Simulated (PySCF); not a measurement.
**Telling isomers of C$_{7}$H$_{12}$O apart by NMR**

All values are calculated (PySCF): NMR shieldings at PBE0/pcSseg-1/GIAO, coordinates at the GFN2-xTB level. Averaged over atoms made equivalent by symmetry, fast rotation or ring inversion, single conformer, relativity neglected, isolated molecule.

References, each an isolated molecule treated in the same way: ¹H (σ = 31.72 ppm) and ¹³C (σ = 186.93 ppm) against TMS. Where no couplings were computed, multiplicities follow the n + 1 count of equivalent neighbours, and m marks all less simple cases (inequivalent or close neighbours, rings, F or P nearby). Shifts are as computed. Against solution values, carbons near 30 ppm lie about +3 ppm off and those near 130 ppm about +5 ppm. Of 1211 compounds with measured shifts, 218 miss one by over three times the rms of a fit or turn the order of signals round; such compounds aren't used in these exercises.

(1) Tabulate the signals of `C=CC(C)(C=C)OC`, `C=CC(=O)C(C)(C)C`, `C=C(C)CC(=C)OC`, `CO[C@H]1CC=CCC1`, `C=CC(=C)OC(C)C` and their relative energies.

(2) What is the quickest way to tell C=CC(C)(C=C)OC from C=CC(=O)C(C)(C)C?

(3) What is the quickest way to tell C=CC(C)(C=C)OC from C=C(C)CC(=C)OC?

(4) What is the quickest way to tell CO[C@H]1CC=CCC1 from C=CC(=C)OC(C)C?

Results:

(1) 
| SMILES | carbon types | δC | δH | E rel. (kcal/mol) |
| --- | --- | --- | --- | --- |
| C=CC(C)(C=C)OC | 1×C 2×CH 2×CH2 2×CH3 | 155.9, 121.6, 84.0, 53.0, 25.5 | 6.41 (m, 2H), 5.52 (m, 2H), 5.39 (m, 2H), 3.48 (s, 3H), 1.46 (s, 3H) | 33.4 |
| C=CC(=O)C(C)(C)C | 2×C 1×CH 1×CH2 3×CH3 | 207.8, 139.4, 135.9, 45.4, 27.5 | 7.13 (m, 1H), 7.03 (m, 1H), 6.13 (m, 1H), 1.14 (s, 9H) | 0.0 |
| C=C(C)CC(=C)OC | 2×C 3×CH2 2×CH3 | 174.3, 156.2, 115.8, 84.6, 55.7, 49.0, 25.0 | 5.02 (m, 1H), 4.98 (m, 1H), 4.17 (br s, 1H), 3.89 (br s, 1H), 3.68 (s, 3H), 2.75 (s, 2H), 1.92 (s, 3H) | 21.7 |
| CO[C@H]1CC=CCC1 | 3×CH 3×CH2 1×CH3 | 135.0, 132.3, 80.8, 58.1, 34.6, 33.8, 30.0 | 5.98 (m, 1H), 5.92 (m, 1H), 3.56 (s, 3H), 3.26 (m, 1H), 2.66 (m, 1H), 2.29 (m, 1H), 2.18 (m, 1H), 1.96 (m, 1H), 1.91 (m, 1H), 1.51 (m, 1H) | 4.1 |
| C=CC(=C)OC(C)C | 1×C 2×CH 2×CH2 2×CH3 | 164.6, 142.3, 121.9, 90.6, 70.6, 23.1 | 6.29 (m, 1H), 6.03 (m, 1H), 5.43 (m, 1H), 4.32 (br s, 1H), 4.26 (sept, 1H), 4.13 (br s, 1H), 1.32 (d, 6H) | 16.1 |

Energies are electronic energies at PBE0/pcSseg-1 on these geometries, without zero-point or thermal terms, each for the one conformer computed, which needn't be the lowest.

(2) Both give the same number of carbon signals, but DEPT or the intensities differ. The first has an allylic fully substituted sp3 carbon bonded to O (C) at 84.0 ppm, the second a ketone carbonyl carbon (C) at 207.8 ppm. Their most deshielded carbons lie at 155.9 and 207.8 ppm. In the proton spectra the most deshielded non-exchanging signals are 6.41 (m, 2H) and 7.13 (m, 1H).

(3) Count the carbon signals: 5 against 7. The first has an alkene CH at 155.9 ppm, the second an alkene carbon bearing oxygen (C) at 174.3 ppm. In the proton spectra the most deshielded non-exchanging signals are 6.41 (m, 2H) and 5.02 (m, 1H).

(4) Count the carbon signals: 7 against 6. The first has an allylic sp3 CH2 at 30.0 ppm, the second an alkene carbon bearing oxygen (C) at 164.6 ppm. Their most deshielded carbons lie at 135.0 and 164.6 ppm.

Timing: 5 timed runs behind this (PBE0/pcSseg-1 NMR shielding; inputs of 20 atoms) took 30 to 67 s of wall time each (median 47 s), on one thread of Arm Neoverse N1 (where recorded). Some hosts were shared, so the times are rough.
